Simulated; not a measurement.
RhCl diphenylporphyrin (C32H20ClN4Rh), relaxed as a singlet with RKS PBE-D4/def2-SVP, starting from the force-field geometry. Force threshold 0.03 eV/Å.

In the def2 sets Rh takes a core potential; there is no spin–orbit coupling. Single mean-field runs in def2-SVP are fitted with def2-universal-jkfit. The restricted singlet is unstable towards broken spin symmetry in Hartree–Fock (as tested in another run); at PBE-D4/def2-SVP this wasn't settled.

Start:

```xyz
58

C     2.383    7.205   -1.715
C     2.864    6.534   -0.581
C     2.456    5.261   -0.261
C     1.538    4.595   -1.082
C     1.031    5.253   -2.228
C     1.469    6.538   -2.540
C     1.078    3.243   -0.752
C     1.843    2.181   -1.284
C     2.961    2.277   -2.109
C     3.411    1.006   -2.375
C     2.571    0.083   -1.794
N     1.588    0.810   -1.085
C     2.675   -1.325   -1.826
C     1.803   -2.245   -1.226
C     1.902   -3.632   -1.254
C     0.864   -4.169   -0.526
C     0.099   -3.145    0.017
N     0.681   -1.923   -0.417
C    -1.030   -3.240    0.812
C    -1.464   -4.599    1.177
C    -2.386   -5.261    0.345
C    -2.803   -6.567    0.672
C    -2.345   -7.188    1.813
C    -1.390   -6.552    2.627
C    -0.976   -5.254    2.319
C    -1.800   -2.180    1.361
C    -2.904   -2.288    2.181
C    -3.355   -1.011    2.490
C    -2.506   -0.080    1.880
N    -1.507   -0.812    1.169
C    -2.595    1.333    1.916
C    -1.756    2.239    1.305
C    -1.846    3.641    1.364
C    -0.813    4.187    0.611
C    -0.043    3.123    0.058
N    -0.611    1.929    0.492
H     2.710    8.222   -1.977
H     3.595    7.065    0.080
H     2.855    4.790    0.633
H     0.342    4.751   -2.884
H     1.077    7.033   -3.422
H     3.458    3.198   -2.442
H     4.283    0.774   -3.001
H     3.474   -1.729   -2.419
H     2.661   -4.188   -1.807
H     0.695   -5.254   -0.376
H    -2.776   -4.770   -0.533
H    -3.525   -7.066    0.025
H    -2.645   -8.214    2.065
H    -1.012   -7.022    3.500
H    -0.265   -4.756    2.973
H    -3.382   -3.200    2.534
H    -4.214   -0.775    3.095
H    -3.420    1.739    2.516
H    -2.611    4.221    1.890
H    -0.630    5.238    0.454
Rh   -0.219    0.000   -0.317
Cl   -1.534   -0.022   -2.144
```

Q: Estimate the energy that the relaxation releases and the steps that it takes.

A: 183.2 kJ/mol, in 6 steps; 20 s on 4 threads of AMD EPYC 7R13 on a shared host and a share (37 GiB) of an NVIDIA H100 80GB HBM3. No frequencies were taken in this run, so the end may be a saddle point.

Q: Does the start keep its bonding and symmetry?

A: By distances, no bond broke or formed. The bond that changes most is N36–Rh57, from 2.13 to 2.04 Å (atoms count from 1). Point group C2v at the start, C2v at the end, both within 0.05 Å.

Q: Predict the relaxed structure.

A: 
Cartesian coordinates in Å:
```
C 2.370 7.216 -1.745
C 2.871 6.583 -0.596
C 2.453 5.284 -0.269
C 1.530 4.604 -1.088
C 1.032 5.245 -2.240
C 1.450 6.544 -2.566
C 1.085 3.219 -0.739
C 1.824 2.141 -1.254
C 2.988 2.280 -2.106
C 3.409 1.012 -2.413
C 2.508 0.097 -1.749
N 1.561 0.803 -1.033
C 2.594 -1.293 -1.823
C 1.755 -2.207 -1.186
C 1.888 -3.643 -1.276
C 0.876 -4.185 -0.526
C 0.120 -3.077 0.022
N 0.685 -1.881 -0.376
C -1.016 -3.218 0.836
C -1.475 -4.603 1.165
C -2.403 -5.264 0.335
C -2.832 -6.563 0.645
C -2.340 -7.216 1.787
C -1.416 -6.563 2.618
C -0.986 -5.264 2.309
C -1.750 -2.140 1.357
C -2.927 -2.279 2.190
C -3.364 -1.011 2.474
C -2.457 -0.096 1.820
N -1.469 -0.802 1.161
C -2.568 1.293 1.859
C -1.705 2.207 1.255
C -1.846 3.643 1.334
C -0.818 4.185 0.607
C -0.047 3.078 0.080
N -0.593 1.882 0.504
H 2.698 8.235 -2.002
H 3.593 7.105 0.051
H 2.843 4.784 0.631
H 0.311 4.714 -2.879
H 1.054 7.035 -3.468
H 3.417 3.237 -2.420
H 4.260 0.707 -3.033
H 3.404 -1.708 -2.439
H 2.669 -4.161 -1.845
H 0.648 -5.241 -0.349
H -2.785 -4.748 -0.559
H -3.557 -7.070 -0.011
H -2.678 -8.235 2.030
H -1.027 -7.069 3.515
H -0.261 -4.748 2.958
H -3.352 -3.236 2.510
H -4.227 -0.706 3.079
H -3.414 1.708 2.425
H -2.640 4.162 1.885
H -0.587 5.242 0.433
Rh -0.011 0.000 -0.016
Cl -1.343 -0.019 -1.867
```
Bond lengths: 34 × C–C 1.37 to 1.50 Å; 8 × C–N 1.38 Å; 4 × N–Rh 2.04 Å; 1 × Cl–Rh 2.28 Å; 20 × C–H 1.09 to 1.10 Å.
